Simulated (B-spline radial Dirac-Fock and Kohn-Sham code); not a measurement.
Two-hole binding energies of Th²⁺

System: thorium as Th²⁺, configuration 1s2 2s2 2p6 3s2 3p6 3d10 4s2 4p6 4d10 4f14 5s2 5p6 5d10 5f1 6s2 6p6 6d1.

Level of theory: Dirac-Fock (average of configuration) total-energy differences with a finite nucleus, the Breit interaction including its frequency dependence, and self-energy and vacuum-polarisation corrections; a B-spline atomic structure program. U is the two-hole binding energy less the two single-hole energies, the effective repulsion of the holes after relaxation. Each two-hole energy is an average over J within one jj subconfiguration.

| holes | E(a) (eV) | E(b) (eV) | E(ab) (eV) | U (eV) |
| --- | --- | --- | --- | --- |
| 1s⁻¹ 3p1/2⁻¹ | 109660.1 | 4854.7 | 114695.6 | 180.8 |
| 1s⁻¹ 3d3/2⁻¹ | 109660.1 | 3510.0 | 113308.2 | 138.0 |
| 2s⁻¹ 2p1/2⁻¹ | 20495.0 | 19710.1 | 40502.5 | 297.4 |
| 2p1/2⁻¹ 2p3/2⁻¹ | 19710.1 | 16317.5 | 36352.7 | 325.2 |
| 2p3/2⁻² | 16317.5 | 16317.5 | 32937.4 | 302.5 |
| 2s⁻¹ 3d3/2⁻¹ | 20495.0 | 3510.0 | 24138.6 | 133.5 |
| 2p1/2⁻¹ 3d3/2⁻¹ | 19710.1 | 3510.0 | ? | ? |
| 2p3/2⁻¹ 3s⁻¹ | 16317.5 | 5208.4 | 21648.2 | 122.4 |
| 2p3/2⁻¹ 3p1/2⁻¹ | 16317.5 | 4854.7 | 21306.9 | 134.8 |
| 3d5/2⁻² | 3351.4 | 3351.4 | 6799.3 | 96.6 |
| 4d3/2⁻¹ 4d5/2⁻¹ | 735.9 | 698.3 | 1472.0 | 37.8 |
| 5p1/2⁻² | 252.9 | 252.9 | 528.6 | 22.7 |
| 5p1/2⁻¹ 5p3/2⁻¹ | 252.9 | 206.8 | 479.9 | 20.1 |
| 5d3/2⁻¹ 5d5/2⁻¹ | 112.3 | 105.4 | 235.8 | 18.1 |

**Question.** Give the missing two-hole energy and U.

**Answer.** E(ab) = 23352.8 eV and U = 132.7 eV.

Values without a named source are computed, but for edge energies of neutral atoms, which are taken from tables.
